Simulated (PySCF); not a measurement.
## NMR parameters of GeH2(SiMe3)2

GeH2(SiMe3)2, C6H20GeSi2.

Bonds: Ge1-Si4, Ge1-Si17, Si4-C5, Si4-C6, Si4-C7, Si17-C18, Si17-C19, Si17-C20. Ge1 carries H2, H3; C5 carries H8, H9, H10; C6 carries H11, H12, H13; C7 carries H14, H15, H16; C18 carries H21, H22, H23; C19 carries H24, H25, H26; C20 carries H27, H28, H29.

GIAO calculations in PySCF 2.14.0 with density-fitted response routines on the PBE0-D3(BJ)/def2-SVP structure: isolated species, non-relativistic, equivalent atoms averaged; basis pcSseg-1 (pcSseg-2 on Ge).

**Question.** Give the isotropic shieldings (ppm) with B3LYP, PBE, PBE0.

**Answer.** 
```csv
atoms,environment,B3LYP,PBE,PBE0
Ge1,"germanium bonded to 2 Si, 2 H",1651,1647,1698
Si4/Si17,"silicon bonded to 3 C, Ge",341.2,339.5,359.0
C5/C6/C7/C18/C19/C20,"carbon bonded to Si, 3 H",177.3,177.7,182.7
H2/H3,hydrogen on a germanium bonded to 2 Si,28.49,28.13,28.30
H8/H9/H10/H11/H12/H13/H14/H15/H16/H21/H22/H23/H24/H25/H26/H27/H28/H29,hydrogen on a carbon bonded to Si,31.14,30.93,31.02
HOMO–LUMO gap (eV),–,7.14,5.74,7.57
```

**Question.** And the chemical shifts, against references computed in the same way?

**Answer.** 
```
                                                                atoms  nucleus, reference  B3LYP   PBE  PBE0
                                                             Si4/Si17           ²⁹Si, TMS   -3.3  -4.9  -7.0
                                                 C5/C6/C7/C18/C19/C20            ¹³C, TMS    1.9   2.3   1.7
                                                                H2/H3             ¹H, TMS   2.90  3.07  2.96
H8/H9/H10/H11/H12/H13/H14/H15/H16/H21/H22/H23/H24/H25/H26/H27/H28/H29             ¹H, TMS   0.24  0.27  0.24
```

**Question.** Which part of the shielding of Ge1 depends on the functional?

**Answer.** Diamagnetic: B3LYP 2765, PBE 2764, PBE0 2765 ppm; paramagnetic: B3LYP -1114, PBE -1117, PBE0 -1066 ppm. The diamagnetic part, set mainly by inner electrons, hardly moves; the paramagnetic part goes with low-lying magnetically allowed excitations and carries the spread.

Relativistic effects, spin–orbit coupling among them, are left out; they matter for Ge and for the light atoms bonded to it.

Wall time of the runs with 29 atoms in the input: B3LYP/pcSseg-1 Ge:pcSseg-2 NMR shielding, 49 s; PBE/pcSseg-1 Ge:pcSseg-2 NMR shielding, 51 s; PBE0/pcSseg-1 Ge:pcSseg-2 NMR shielding, 64 s. They ran on 2 threads of Intel Xeon 6975P-C. This isn't a like-for-like benchmark. The hosts were shared with other jobs, which can slow a run.
